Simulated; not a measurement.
## A rate constant, worked out

An elementary step of SiH₂SF₂, closed shell (SiH₂SF₂ ([F][SiH]([F])[SH]) → SiSF₂ ([F][Si]([F])[S]) + H₂; Si–H, S–H broken or loosened, H–H formed or tightened). The start structure is the reactant molecule, and the electronic barrier above it is 2.277 eV by CCSD(T) at an estimated basis limit (MP2 extrapolated from triple and quadruple zeta, plus CCSD(T) − MP2 in triple zeta). Program: an electronic-structure code. Basis: def2-TZVPP and def2-QZVPP. Cores are frozen in the correlated methods. Extrapolation: Hartree–Fock as exp(−7.88 √X), correlation as X^−2.97. Harmonic wavenumbers at PBE0-D4/def2-TZVP, in cm⁻¹:

Start: 135, 207, 272, 349, 534, 738, 824, 842, 887, 974, 2295, 2703.

Saddle: 1096i, 228, 308, 384, 419, 659, 947, 966, 999, 1045, 1833, 1938.

Task: Work out the transition-state-theory rate constant at 500 K from these numbers alone (harmonic vibrations; rotation, path degeneracy and anharmonicity left out), and the Wigner tunnelling factor. Use 1 cm⁻¹ = 1.2398 × 10⁻⁴ eV and k_B = 8.617 × 10⁻⁵ eV/K.

Result: Zero-point energies, half the sums: start 10760/2 cm⁻¹ = 0.6670 eV; saddle, real modes only, 9726/2 cm⁻¹ = 0.6029 eV.
Barrier with zero-point energy: 2.277 + 0.6029 − 0.6670 = 2.2129 eV.
k_BT = 0.04309 eV, so the barrier is 51.36 k_BT.
Vibrational partition functions from the zero-point level, ln q = −Σ ln(1 − exp(−hν/k_BT)): start 3.708, saddle 2.433.
k = (k_BT/h) exp(ln q‡ − ln q) exp(−E0/k_BT), with log₁₀(k_BT/h in s⁻¹) = 13.02: log₁₀ k = 13.02 + (-1.275 − 51.36)/2.3026 = -9.84, so k ≈ 1 × 10^(-10) s⁻¹.
Wigner factor: 1 + (hν‡/k_BT)²/24 = 1 + (3.15)²/24 = 1.41. A change of 1 kcal/mol (0.043 eV) in the barrier would change k by a factor of 2.7 at this temperature.

No T1 diagnostic of these runs exceeds 0.014.

Labels in which every atom is bracketed show which atoms are joined, not bond orders.

For scale, one of the runs: CCSD(T)/def2-TZVPP, 174 basis functions, launched by `dft run in.yaml --threads 2 --pin off --events-out ev --progress --plain --max-ram 4352MiB`. The run took 52 s on 2 CPU threads of an Arm Neoverse V1 (shared host), with 1.5 GiB of host memory at its peak.
